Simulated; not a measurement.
One change: `C[N](C)[W](=[O])(=[O])[F]` becomes `[CH3][W](=[O])(=[O])[F]`.

PBE0-D4/def2-TZVP geometries, multiplicity 1. Each molecule was computed in one conformer, which needn't be the lowest.

Elements past krypton have def2 core potentials.

```
                                                                                  property  `C[N](C)[W](=[O])(=[O])[F]`
                                        size of the dipole moment (ωB97M-V/def2-TZVPP) / D                         4.82
                                                   HOMO–LUMO gap (ωB97M-V/def2-TZVPP) / eV                        10.86
                                                      HOMO–LUMO gap (PBE0/def2-TZVPP) / eV                         6.49
ideal-gas entropy at 298 K and 1 bar (rigid rotor, harmonic PBE0-D4/def2-TZVP) / J/(mol·K)                          404
                                                       HOMO–LUMO gap (PBE/def2-TZVPP) / eV                         4.32
                                                     LUMO energy (ωB97M-V/def2-TZVPP) / eV                         0.73
```

Task: Give the same properties after the change, and the shifts. (Best estimate.)

Result: Computed: 
| property | `[CH3][W](=[O])(=[O])[F]` | shift |
| --- | --- | --- |
| size of the dipole moment (ωB97M-V/def2-TZVPP) / D | 3.00 | -1.82 |
| HOMO–LUMO gap (ωB97M-V/def2-TZVPP) / eV | 11.34 | 0.48 |
| HOMO–LUMO gap (PBE0/def2-TZVPP) / eV | 6.81 | 0.32 |
| ideal-gas entropy at 298 K and 1 bar (rigid rotor, harmonic PBE0-D4/def2-TZVP) / J/(mol·K) | 348 | -56 |
| HOMO–LUMO gap (PBE/def2-TZVPP) / eV | 4.39 | 0.07 |
| LUMO energy (ωB97M-V/def2-TZVPP) / eV | -0.30 | -1.03 |

With PBE0 the HOMO falls by 1.36 eV and the LUMO falls by 1.04 eV, so the gap widens by about 0.32 eV. PBE moves the HOMO by -1.07 eV and ωB97M-V by -1.51 eV. The zero-point energy changes by -123.1 kJ/mol with -15 modes. Dipoles are sizes alone; their direction can turn. Modes under 60 cm⁻¹, often nearly free rotors, make the harmonic entropy too high.

Positive LUMOs are unbound, so they and the gaps depend on the basis.

Wall-clock times of runs on species here (8 to 13 atoms): PBE0-D4/def2-TZVPP single point (2 runs), 1.7 to 4.9 s each on 2 to 4 threads, plus one NVIDIA H100 GPU for one of the runs; B97M-V/def2-TZVPP single point (2 runs), 4.7 to 9 s each on 2 to 4 threads, plus one NVIDIA H100 GPU for one of the runs; PBE0-D4/def2-TZVP relaxation (2 runs), 13 to 31 s each on 2 to 4 threads, plus one NVIDIA H100 GPU for one of the runs; PBE0-D4/def2-TZVP vibrational analysis (2 runs), 67 s to 2.3 min each on 2 to 4 threads, plus one NVIDIA H100 GPU for one of the runs. They ran on AMD EPYC 7R13 or Intel Xeon Platinum 8488C. The hosts and some GPUs were shared with other jobs. The program was a development build.
